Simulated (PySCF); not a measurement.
## Level dependence for `[CH3][Sn]([CH3])([CH3])[Br]`, C₃H₉BrSn

Geometry:
```tsv
atom	x (Å)	y (Å)	z (Å)
C1	-1.027	1.758	-0.467
Sn2	0.096	0.106	0.312
C3	1.925	-0.274	-0.739
C4	-1.070	-1.659	0.656
Br5	0.818	0.841	2.609
H6	-1.377	1.540	-1.486
H7	-1.893	1.948	0.181
H8	-0.392	2.654	-0.486
H9	2.502	-1.037	-0.199
H10	1.718	-0.630	-1.758
H11	2.518	0.650	-0.791
H12	-1.439	-2.073	-0.294
H13	-1.924	-1.415	1.303
H14	-0.446	-2.410	1.160
```

Two-component X2C with spin–orbit coupling, PySCF, PBE0-D3(BJ)/def2-SVP geometry. At PBE0/pcSseg-1 (x2c-TZVPall-2c with free s on Br, x2c-TZVPall-2c with free s on Sn), spin–orbit X2C: σ(Sn, atom 2), ppm = 3246; σ(C1), ppm = 185.8; Vzz(Sn, atom 2), au = 3.619.

**Question.** How do these values move with PBE/pcJ-1 (dyall-v2z on Br, dyall-v2z on Sn), spin–orbit X2C; B3LYP/pcJ-1 (dyall-v2z on Br, dyall-v2z on Sn), spin–orbit X2C; BHandHLYP/pcJ-1 (dyall-v2z on Br, dyall-v2z on Sn), spin–orbit X2C; KT2/pcJ-1 (dyall-v2z on Br, dyall-v2z on Sn), spin–orbit X2C; PBE0/pcJ-1 (dyall-v2z on Br, dyall-v2z on Sn), spin–orbit X2C?

**Answer.** 
| level | σ(Sn, atom 2), ppm | σ(C1), ppm | Vzz(Sn, atom 2), au | basis functions |
| --- | --- | --- | --- | --- |
| PBE/pcJ-1 (dyall-v2z on Br, dyall-v2z on Sn), spin–orbit X2C | 3139 | 180.7 | 3.252 | 375 |
| B3LYP/pcJ-1 (dyall-v2z on Br, dyall-v2z on Sn), spin–orbit X2C | 3214 | 181.2 | 3.485 | 375 |
| BHandHLYP/pcJ-1 (dyall-v2z on Br, dyall-v2z on Sn), spin–orbit X2C | 3391 | 188.0 | 3.822 | 375 |
| KT2/pcJ-1 (dyall-v2z on Br, dyall-v2z on Sn), spin–orbit X2C | 3252 | 187.4 | 3.205 | 375 |
| PBE0/pcJ-1 (dyall-v2z on Br, dyall-v2z on Sn), spin–orbit X2C | 3285 | 186.8 | 3.559 | 375 |

σ(Sn, atom 2), ppm: from 3139 (PBE/pcJ-1 (dyall-v2z on Br, dyall-v2z on Sn), spin–orbit X2C) to 3391 (BHandHLYP/pcJ-1 (dyall-v2z on Br, dyall-v2z on Sn), spin–orbit X2C). σ(C1), ppm: from 180.7 (PBE/pcJ-1 (dyall-v2z on Br, dyall-v2z on Sn), spin–orbit X2C) to 188.0 (BHandHLYP/pcJ-1 (dyall-v2z on Br, dyall-v2z on Sn), spin–orbit X2C). Vzz(Sn, atom 2), au: from 3.205 (KT2/pcJ-1 (dyall-v2z on Br, dyall-v2z on Sn), spin–orbit X2C) to 3.822 (BHandHLYP/pcJ-1 (dyall-v2z on Br, dyall-v2z on Sn), spin–orbit X2C).

Time and hardware: 6 timed runs behind this (inputs of 14 atoms) took 56 s to 3.9 min of wall time each (median 3.5 min), on one thread of various AMD EPYC, Arm Neoverse and Intel Xeon processors. The hosts were shared, so the times are rough.
